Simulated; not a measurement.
Input (RI-MP2/def2-TZVPPD):
A basis named .json is the Basis Set Exchange file of that set.

Input:
```yaml
crystal:
  periodic: [false, false, false]
  atoms:
    - {symbol: W, position_ang: [-0.00000000, -0.00000000, -0.02294293]}
    - {symbol: H, position_ang: [0.00000000, 0.00000000, 1.69777656]}
basis:
  gaussian:
    orbitals: def2-TZVPPD.json
    fitting: {mean_field: def2-universal-jkfit, correlation: def2-TZVPPD-RIFIT.json}
total_charge: -1
magnetization: {spin_polarized: true, initial_magnetization: 4}
correlation: {method: mp2, electrons: outside_noble_gas}
```

Output:

```
Functional definition: HF
integrals: 0.01 GiB planned
245 factors; integrals over basis functions are off by at most 1.1e0 eV
232 factors; integrals over basis functions are off by at most 1.8e0 eV
mean field: 0.10 GiB planned
mean field evaluation 1: about -1817.7122 eV, gradient 1.7e1 eV
mean field evaluation 2: about -1819.9463 eV, gradient 1.1e1 eV
mean field evaluation 4: about -1820.6377 eV, gradient 8.9e-1 eV
mean field evaluation 8: about -1820.6769 eV, gradient 3.8e-5 eV
mean field evaluation 16: about -1816.6481 eV, gradient 1.5e1 eV
mean field evaluation 32: about -1819.4313 eV, gradient 1.3e-1 eV
mean field evaluation 64: about -1820.1865 eV, gradient 3.0e0 eV
mean field evaluation 96: about -1820.6760 eV, gradient 9.3e-2 eV
mean field evaluation 128: about -1820.6769 eV, gradient 2.5e-3 eV
mean field -1820.67685360 eV, -66.9086402708 hartree, gradient 2.5e-6 eV, S^2 6.696698; 15 other end points of the search recorded, 0 dependent functions left out
4 core orbitals not correlated
reference -1820.67685360 eV, -66.9086402708 hartree; 6, 2 occupied and 66, 70 virtual orbitals, 232 factors
second order -3.46428993 eV of doubles, -0.00000000 eV of singles
Total energy: -1824.14114353 eV, -67.0359505776 hartree
```

This state (charge -1, quintet) is run at the relaxed geometry of the species with charge 0 and multiplicity 6.

The determinant is spin-contaminated: <S^2> is 6.70 against 6.00 for a pure state.
